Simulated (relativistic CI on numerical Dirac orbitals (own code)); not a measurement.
# What each ingredient does to the levels of Fr19+

Base calculation: Dirac-Coulomb-Breit CI, separate exchange-only KLI orbitals for each configuration, a model potential for QED, unscaled Slater integrals.

Configuration list (outside the closed core [Kr] 4d10): 4f¹⁴5s²5p⁶, 4f¹⁴5s²5p⁵5d, 4f¹⁴5s5p⁶5d, 4f¹⁴5s²5p⁵5f, 4f¹⁴5s5p⁶5f, 4f¹⁴5s²5p⁵5g, 4f¹⁴5s²5p⁵6s, 4f¹⁴5s5p⁶5g, 4f¹⁴5s²5p⁵6p, 4f¹³5s²5p⁶5d, 4f¹⁴5s²5p⁵6d, 4f¹⁴5s5p⁶6s, 4f¹⁴5s5p⁶6p, 4f¹⁴5s²5p⁵7s, 4f¹⁴5s²5p⁵6f, 4f¹³5s²5p⁶6s, 4f¹⁴5s²5p⁵7p, 4f¹⁴5p⁶5d², 4f¹⁴5p⁵5d³, 4f¹⁴5p⁵5d²5f, 4f¹⁴5p⁵5d²5g, 4f¹⁴5p⁵5d²6s, 4f¹⁴5p⁶5f², 4f¹⁴5p⁵5d5f², 4f¹⁴5p⁵5f³, 4f¹⁴5p⁵5f²5g, 4f¹⁴5p⁵5f²6s. Double excitations out of closed p, d and f shells are left out; levels of such configurations are missing from the list, as are those of other unlisted configurations, and high levels can miss mixing partners. These lack a partner that the ground configuration has and come out too high: 4f¹⁴5s²5p⁵6p, 4f¹³5s²5p⁶5d, 4f¹⁴5s²5p⁵6d, 4f¹⁴5s²5p⁵7s, 4f¹⁴5s²5p⁵6f.

Variants: (1) Breit term removed; (2) one mean potential for all configurations. Shifts of the energy above 4f¹⁴5s²5p⁶ ¹S0, in cm⁻¹, for the lowest level and the first level of each name with at least 55 % of one term (blank where a level changes its place among those of its configuration and J or its character, or is not in the variant):

```csv
Level,Base,Δ(1),Δ(2)
4f¹⁴5s²5p⁶ ¹S0,0,0,0
4f¹⁴5s²5p⁵5d ³P°0,648594,+1177,-270
4f¹⁴5s²5p⁵5d ³P°1,666453,+1356,-272
4f¹⁴5s²5p⁵5d ³F°3,681378,+1335,-281
4f¹⁴5s²5p⁵5d ³F°4,723097,+2433,-278
4f¹⁴5s²5p⁵5d ³D°3,758311,+2385,-273
4f¹⁴5s²5p⁵5d ³F°2,1017864,+5065,-272
4f¹⁴5s²5p⁵5d ¹P°1,1111711,+5012,-198
4f¹⁴5s²5p⁵6s ³P°2,1468309,+1601,-455
4f¹⁴5s5p⁶5d ³D1,1475447,+2470,-469
4f¹⁴5s²5p⁵6s ¹P°1,1477273,+1647,-373
4f¹⁴5s5p⁶5d ³D2,1495907,+2722,-438
4f¹⁴5s5p⁶5d ³D3,1539002,+3521,-472
4f¹⁴5s²5p⁵5f ³G4,1580860,+3470,-874
```

At this charge energies of transitions that change n are usually good to better than 1 %, and those within a shell (Δn = 0) to a few per cent.

Ionisation energy from the two ground configurations alone: base 511.762 eV; Breit term removed 512.212 eV. The NIST ASD value (theoretical) is 530 eV. The gap of more than 2 % comes from missing correlation, or from a tabulated value that is itself an estimate.

LS names give the leading component of a level, which can be under half, so a name can repeat, a term be missing and a line seem to break the LS rules.

Time and hardware: 3 timed runs behind this took 1.3 to 2.4 s of wall time each, on one thread of AMD EPYC 9R45 (Zen 5). The hosts were shared, so the times are rough.
